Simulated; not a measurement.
C₁₅H₁₅Br₃MoN₃⁻, that is mer-MoBr3(py)3 with one electron more. Charge -1, multiplicity 3. Geometry r2SCAN-D4/def2-SVP, that of the neutral quartet; atoms count from 1.

```xyz
37

Mo   -0.528    0.468    0.853
Br    1.239    2.346    0.737
Br   -2.161   -1.528    0.754
Br   -1.738    1.540    2.806
N     0.532   -0.469   -0.857
C     0.789   -1.795   -0.869
C     1.461   -2.416   -1.919
C     1.869   -1.650   -3.013
C     1.594   -0.280   -3.006
C     0.936    0.273   -1.912
H     0.416   -2.361   -0.012
H     1.649   -3.491   -1.873
H     2.392   -2.111   -3.856
H     1.892    0.366   -3.835
H     0.735    1.346   -1.845
N     0.755   -0.672    2.222
C     2.091   -0.742    2.042
C     2.921   -1.469    2.890
C     2.356   -2.145    3.975
C     0.976   -2.064    4.166
C     0.208   -1.323    3.272
H     2.489   -0.169    1.200
H     3.997   -1.492    2.700
H     2.983   -2.720    4.662
H     0.485   -2.567    5.002
H    -0.875   -1.228    3.377
N    -1.774    1.574   -0.577
C    -2.342    0.962   -1.638
C    -3.127    1.645   -2.561
C    -3.346    3.013   -2.383
C    -2.766    3.645   -1.281
C    -1.987    2.897   -0.402
H    -2.169   -0.115   -1.714
H    -3.565    1.101   -3.401
H    -3.964    3.576   -3.088
H    -2.912    4.710   -1.092
H    -1.511    3.343    0.474
```

In the def2 sets Mo takes a core potential; there is no spin–orbit coupling. Single mean-field runs in def2-TZVP are fitted with def2-universal-jkfit. The charge -1 triplet is spin-contaminated (final ⟨S²⟩ up to 2.36, 2.00 for a pure state).

(1) Estimate the Mulliken populations of the heavy atoms from the PBE0/def2-TZVP orbitals of the program.

(2) Where does the spin sit?

(3) And the Mayer bond orders between heavy atoms (over 0.3)?

## Answers

(1) 
```json
{"atom": "Mo1", "charge (e)": "0.25", "spin (α − β)": "2.57", "d electrons": "4.48"}
{"atom": "Br2", "charge (e)": "-0.52", "spin (α − β)": "0.01", "d electrons": "–"}
{"atom": "Br3", "charge (e)": "-0.52", "spin (α − β)": "0.01", "d electrons": "–"}
{"atom": "Br4", "charge (e)": "-0.53", "spin (α − β)": "0.02", "d electrons": "–"}
{"atom": "N5", "charge (e)": "-0.21", "spin (α − β)": "-0.12", "d electrons": "–"}
{"atom": "C6", "charge (e)": "-0.03", "spin (α − β)": "-0.07", "d electrons": "–"}
{"atom": "C7", "charge (e)": "-0.10", "spin (α − β)": "0.03", "d electrons": "–"}
{"atom": "C8", "charge (e)": "-0.17", "spin (α − β)": "-0.16", "d electrons": "–"}
{"atom": "C9", "charge (e)": "-0.10", "spin (α − β)": "0.03", "d electrons": "–"}
{"atom": "C10", "charge (e)": "-0.03", "spin (α − β)": "-0.07", "d electrons": "–"}
{"atom": "N16", "charge (e)": "-0.14", "spin (α − β)": "-0.09", "d electrons": "–"}
{"atom": "C17", "charge (e)": "-0.01", "spin (α − β)": "-0.01", "d electrons": "–"}
{"atom": "C18", "charge (e)": "-0.10", "spin (α − β)": "0.00", "d electrons": "–"}
{"atom": "C19", "charge (e)": "-0.14", "spin (α − β)": "-0.04", "d electrons": "–"}
{"atom": "C20", "charge (e)": "-0.10", "spin (α − β)": "0.00", "d electrons": "–"}
{"atom": "C21", "charge (e)": "0.01", "spin (α − β)": "0.00", "d electrons": "–"}
{"atom": "N27", "charge (e)": "-0.14", "spin (α − β)": "-0.09", "d electrons": "–"}
{"atom": "C28", "charge (e)": "-0.01", "spin (α − β)": "-0.01", "d electrons": "–"}
{"atom": "C29", "charge (e)": "-0.10", "spin (α − β)": "0.00", "d electrons": "–"}
{"atom": "C30", "charge (e)": "-0.14", "spin (α − β)": "-0.04", "d electrons": "–"}
{"atom": "C31", "charge (e)": "-0.10", "spin (α − β)": "0.00", "d electrons": "–"}
{"atom": "C32", "charge (e)": "0.01", "spin (α − β)": "0.00", "d electrons": "–"}
```
Mulliken values depend strongly on the basis.

(2) Summed by element: Mo 2.57, Br 0.04, N -0.31, C -0.33, H 0.03, of 2 unpaired in all. Largest on single atoms: Mo1 2.57, C8 -0.16, N5 -0.12.

(3) Mo1–Br2 0.91 (2.58 Å); Mo1–Br3 0.91 (2.58 Å); Mo1–Br4 0.86 (2.54 Å); Mo1–N5 0.51 (2.22 Å); Mo1–N16 0.49 (2.20 Å); Mo1–N27 0.49 (2.20 Å); N5–C6 1.27 (1.35 Å); N5–C10 1.27 (1.35 Å); C6–C7 1.49 (1.39 Å); C7–C8 1.38 (1.40 Å); C8–C9 1.38 (1.40 Å); C9–C10 1.49 (1.39 Å); N16–C17 1.32 (1.35 Å); N16–C21 1.31 (1.35 Å); C17–C18 1.45 (1.39 Å); C18–C19 1.40 (1.40 Å); C19–C20 1.41 (1.40 Å); C20–C21 1.46 (1.39 Å); N27–C28 1.31 (1.35 Å); N27–C32 1.31 (1.35 Å); C28–C29 1.45 (1.39 Å); C29–C30 1.40 (1.40 Å); C30–C31 1.41 (1.40 Å); C31–C32 1.46 (1.39 Å).
